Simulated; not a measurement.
`C=C(C)[AsH2]` at its PBE0-D4/def2-TZVP geometry, where that method's forces vanish. The species carries charge 0 and has multiplicity 1.

```xyz
11

C    -0.7613   -1.2190    0.8191
C    -0.1642   -0.1791    0.2469
C     0.3810   -0.2083   -1.1420
As   -0.0111    1.4552    1.3101
H    -1.1511   -1.1750    1.8302
H    -0.8808   -2.1602    0.2878
H    -0.0960    0.5548   -1.7640
H     1.4524    0.0125   -1.1452
H     0.2262   -1.1841   -1.6104
H     1.4575    1.7067    0.9757
H    -0.4527    2.3965    0.1918
```

Question: What forces (eV/Å) does PBE-D4/def2-TZVPP give on these atoms? (Best estimate.)

Answer: The calculation gave: 
```
C1  -0.171 -0.277  0.184
C2   0.178  0.215 -0.259
C3  -0.017 -0.006  0.037
As4 -0.162  0.079  0.467
H5  -0.086 -0.004  0.212
H6  -0.028 -0.199 -0.106
H7  -0.078  0.157 -0.135
H8   0.215  0.054 -0.018
H9  -0.028 -0.200 -0.107
H10  0.213  0.046 -0.087
H11 -0.036  0.135 -0.189
```

Wall-clock times of runs on this molecule (11 atoms): PBE-D4/def2-TZVPP single point, 2.9 s; PBE0-D4/def2-TZVPP single point, 4.2 s; PBE0-D4/def2-TZVP relaxation, 28 s; PBE0-D4/def2-TZVP vibrational analysis, 3.3 min. They ran on 4 threads (processor not recorded). The program was a development build.
